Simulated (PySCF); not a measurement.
Structure problem from calculated spectra and properties.

Formula: C8H8SSi.

| Quantity | Value |
| --- | --- |
| Triplet | lowest triplet excitation (Tamm–Dancoff): 2.02 eV [TDA CAM-B3LYP/def2-SVPD] |
| 1H NMR | chemical shifts (computed TMS as zero) by class: 7.18 (1 H), 7.15 (1 H), 6.97 (1 H), 6.88 (1 H), 6.88 (1 H), 6.00 (1 H), 5.00 (2 H) ppm [GIAO PBE/pcSseg-1] |
| UV, first state | lowest singlet excitation: 3.50 eV (354 nm, f = 0.304) [TDDFT CAM-B3LYP/def2-SVPD] |
| Dipole | 0.17 D [CAM-B3LYP/def2-SVPD] |
| 13C NMR | chemical shifts (computed TMS as zero) by class: 157.3 (1 C), 148.7 (1 C), 141.8 (1 C), 140.3 (1 C), 130.9 (1 C), 129.9 (1 C), 129.5 (1 C), 125.2 (1 C) ppm [GIAO PBE/pcSseg-1] |
| Polarisability | 143.3 au [CAM-B3LYP/def2-SVPD] |
| Valence photoelectron | vertical ionisation energy: 7.57 eV [ΔSCF CAM-B3LYP/def2-SVPD] |
| Rotational structure | rotational constants A, B, C: 2.570, 0.619, 0.502 GHz [PBE0-D3(BJ)/def2-SVP] |
| NMR, other nuclei | isotropic shieldings of nuclei other than C and H, by class: 380 (1 Si), 269 (1 S) ppm [GIAO PBE/pcSseg-1] |

The electronic properties come from PySCF, for the isolated species, density fitting. Levels stand in brackets. Isolated species at its PBE0-D3(BJ)/def2-SVP geometry (one conformer only). NMR values are class means; diastereotopic atoms form classes of their own.

Problem. Give a SMILES that accounts for the data.

Solution. Numbering: `[CH:1]1=[CH:2][SiH2:3][C:4]([c:5]2[cH:6][cH:7][cH:8][s:9]2)=[CH:10]1`. Its formula, C8H8SSi, gives 6 degrees of unsaturation: 2 rings and 4 π bonds in the structure found (Kekulé form). 8 carbons fall into 8 classes; from least to most shielded: alkene CH carbon [C1] (157.3 ppm), substituted aromatic carbon [C5] (148.7 ppm), alkene CH carbon [C10] (141.8 ppm), fully substituted alkene carbon [C4] (140.3 ppm), aromatic CH carbon [C6] (130.9 ppm), aromatic CH carbon [C7] (129.9 ppm), aromatic CH next to a ring sulfur [C8] (129.5 ppm), alkene CH carbon [C2] (125.2 ppm). Hydrogen classes from least to most shielded: 1 H on an alkene CH carbon, C1 (7.18 ppm), 1 H on an alkene CH carbon, C10 (7.15 ppm), 1 H on an aromatic CH carbon, C6 (6.97 ppm), 1 H on an aromatic CH carbon, C7 (6.88 ppm), 1 H on an aromatic CH next to a ring sulfur, C8 (6.88 ppm), 1 H on an alkene CH carbon, C2 (6.00 ppm), 2 H on an SiH2 silicon, Si3 (5.00 ppm). The other shieldings belong to: 380 ppm, SiH2 silicon [Si3]; 269 ppm, thiophene-type sulfur [S9]. S1 is mainly HOMO→LUMO (weight 0.96); the largest Löwdin shares of the orbital it empties are 0.15 on an alkene CH carbon, 0.14 on an alkene CH carbon, 0.13 on the aromatic CH next to a ring sulfur and 0.12 on the fully substituted alkene carbon, of the orbital it fills 0.16 on an alkene CH carbon, 0.14 on the fully substituted alkene carbon, 0.13 on an alkene CH carbon and 0.12 on an alkene CH carbon. The optimised geometry has point group Cs and is an asymmetric top. Structure: `C1=C[SiH2]C(c2cccs2)=C1`. Computed isomers that give other values at the same levels: `Sc1cccc2c1C=C[SiH2]2` (13C chemical shifts (computed TMS as zero) by class: 156.6 (1 C), 147.3 (1 C), 137.3 (1 C), 136.7 (1 C), 132.4 (1 C), 131.7 (1 C), 130.9 (1 C), 129.3 (1 C) ppm). The assignments are read from this structure; whether some other isomer fits the data as well wasn't checked.

Shape of the structure used: `[CH:1]1=[CH:2][SiH2:3][C:4]([c:5]2[cH:6][cH:7][cH:8][s:9]2)=[CH:10]1`: Si3–C4–C5–C6 1°.

Wall times with 18 atoms in the input: PBE0-D3(BJ)/def2-SVP geometry optimisation, 1.7 min; PBE/pcSseg-1 NMR shielding (2 runs), 43 s to 3.5 min each; TDDFT CAM-B3LYP/def2-SVPD, 3.2 min. They ran on one thread of Intel Xeon 6975P-C or Intel Xeon at 2.5 GHz. Each time covers all that its run computed. The hosts were shared, so the times are rough.
